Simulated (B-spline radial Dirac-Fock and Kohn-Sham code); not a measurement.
## Dipole and non-dipole photoemission parameters of At⁵⁺ 4f7/2

System: At⁵⁺, 1s2 2s2 2p6 3s2 3p6 3d10 4s2 4p6 4d10 4f14 5s2 5p6 5d10 6s2; threshold 268.8 eV (orbital energy of the model). Method: Dirac-Hartree-Slater photoionisation with a Latter tail; cross sections with all multipoles, angular parameters from the dipole term and its interference with E2. Computed with an atomic code on a B-spline grid.

| hν (eV) | σ (kb) | β | γ | δ |
| --- | --- | --- | --- | --- |
| 290 | 965 | 1.346 | 0.021 | 0.001 |
| 300 | 1220 | 1.054 | 0.013 | 0.002 |
| 739 | 1310 | 0.683 | -0.016 | 0.029 |
| 748 | 1280 | 0.691 | -0.016 | 0.029 |
| 756 | 1250 | 0.698 | -0.015 | 0.030 |
| 898 | 857 | 0.805 | 0.002 | 0.038 |
| 1486.9 | 224 | 1.008 | 0.137 | 0.070 |
| 1630 | 171 | 1.027 | 0.178 | 0.077 |
| 2280 | 59.7 | 1.058 | 0.371 | 0.107 |
| 3040 | 22.6 | 1.040 | 0.583 | 0.140 |
| 4000 | 8.51 | 0.994 | 0.812 | 0.181 |
| 4550 | 5.29 | 0.965 | 0.925 | 0.204 |
| 5280 | 3.02 | 0.927 | 1.055 | 0.234 |
| 5460 | 2.65 | 0.918 | 1.084 | 0.242 |
| 8047.8 | 0.573 | 0.803 | 1.415 | 0.346 |
| 9000 | ? | ? | ? | ? |
| 10800 | 0.170 | 0.711 | 1.643 | 0.451 |
| 12000 | 0.109 | 0.679 | 1.718 | 0.495 |

Q: Give the values at 9000 eV.

A: σ = 0.363 kb, β = 0.768, γ = 1.505, δ = 0.383.
